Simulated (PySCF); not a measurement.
NMR data simulated for an unnamed compound:

$^{1}$H NMR (400 MHz, computed): δ 7.66 (d, 1H), 7.22 (d, 1H), 6.92 (m, 1H), 6.84 (m, 1H), 6.28 (m, 1H), 4.92 (m, 2H), 3.34 (br s, 1H).

$^{13}$C{$^{1}$H} NMR (computed): δ 156.6 (CH), 147.3 (C), 137.3 (C), 136.7 (C), 132.4 (CH), 131.7 (CH), 130.9 (CH), 129.3 (CH).

Non-relativistic, rapidly exchanging positions averaged, isolated molecule, single conformer. NMR shieldings at PBE/pcSseg-1/GIAO; structure optimised with PBE0-D3(BJ)/def2-SVP; PySCF 2.14.0 with density-fitted response routines.

Referencing at the same level of theory: $^{1}$H (σref 31.20) and $^{13}$C (σref 180.03) vs TMS.

**Question.** Which of these does the molecule contain: a benzene ring, an ester, a Si–H bond, a non-aromatic C=C double bond, a CF3 group, a vinyl group CH=CH2?

**Answer.** 
- A benzene ring: yes.
- An ester: no.
- A Si–H bond: yes (δH 4.92 (m)).
- A non-aromatic C=C double bond: yes.
- A CF3 group: no.
- A vinyl group CH=CH2: no.

The data belong to SMILES Sc1cccc2c1C=C[SiH2]2, C₈H₈SSi; they needn't prove each group on their own.

Carbon signals by region: 8 in the sp2 and nitrile region (100–160 ppm).

OH/NH shifts are gas-phase values; hydrogen bonding in solution moves them, usually downfield. Shifts are as computed. Against solution values, carbons near 30 ppm lie about +2 ppm off and those near 130 ppm about +2 ppm. Of 1211 compounds with measured shifts, 218 miss one by over three times the rms of a fit or turn the order of signals round; such compounds aren't used in these exercises. No couplings were computed; multiplicities are counted from neighbouring protons, with m where these are inequivalent, close in shift, in a saturated or five-membered ring or joined by F or P, and br s for small geminal =CH2 splittings.

The PBE/pcSseg-1 NMR shielding run behind this (18 atoms in its input) took 3.5 min (wall time) on one thread of Intel Xeon at 2.5 GHz, with a peak memory of 0.84 GiB. The host was shared with other jobs.
